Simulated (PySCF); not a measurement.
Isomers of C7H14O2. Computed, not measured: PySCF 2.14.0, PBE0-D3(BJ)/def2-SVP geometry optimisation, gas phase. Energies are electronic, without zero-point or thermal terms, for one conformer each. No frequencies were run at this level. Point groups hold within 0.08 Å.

**Question.** Rank from lowest to highest electronic energy at this level (kcal/mol).
A. `[CH3:1][O:2][C:3](=[O:4])[CH2:5][C:6]([CH3:7])([CH3:8])[CH3:9]` with C1–O2–C3–O4 -1°, O2–C3–C5–C6 -104° (methyl tert-butylacetate)
B. `[CH3:1][CH2:2][CH2:3][CH2:4][O:5][C:6](=[O:7])[CH2:8][CH3:9]` with C1–C2–C3–C4 179°, C2–C3–C4–O5 -178°, C3–C4–O5–C6 -84°, C4–O5–C6–O7 0°, O5–C6–C8–C9 -178°
C. `[CH3:1][CH2:2][C@H:3]([CH3:4])[CH2:5][C:6](=[O:7])[O:8][CH3:9]` with C1–C2–C3–C4 -172°, C2–C3–C5–C6 -170°, C3–C5–C6–O7 22°, C5–C6–O8–C9 -177°

**Answer.** B (0.0), A (1.3), C (2.3).

Neighbours under 2.5 kcal/mol apart (CCCCOC(=O)CC and COC(=O)CC(C)(C)C; COC(=O)CC(C)(C)C and CC[C@H](C)CC(=O)OC) can change places with a better method, another conformer or zero-point energy.

| SMILES | E (Eh) | E rel (kcal/mol) | dipole (D) | point group | A, B, C (MHz) |
| --- | --- | --- | --- | --- | --- |
| CCCCOC(=O)CC | -424.85992 | 0.0 | 1.59 | C1 | 4408, 598.0, 572.9 |
| COC(=O)CC(C)(C)C | -424.85787 | 1.3 | 1.65 | C1 | 2982, 977.2, 904.8 |
| CC[C@H](C)CC(=O)OC | -424.85620 | 2.3 | 1.53 | C1 | 3149, 780.7, 705.1 |

Time and hardware: 3 timed runs behind this (PBE0-D3(BJ)/def2-SVP geometry optimisation; inputs of 23 atoms) took 1.9 to 6.5 min of wall time each, on one thread of AMD EPYC 9R45 (where recorded). Some hosts were shared with other jobs, which can slow a run.
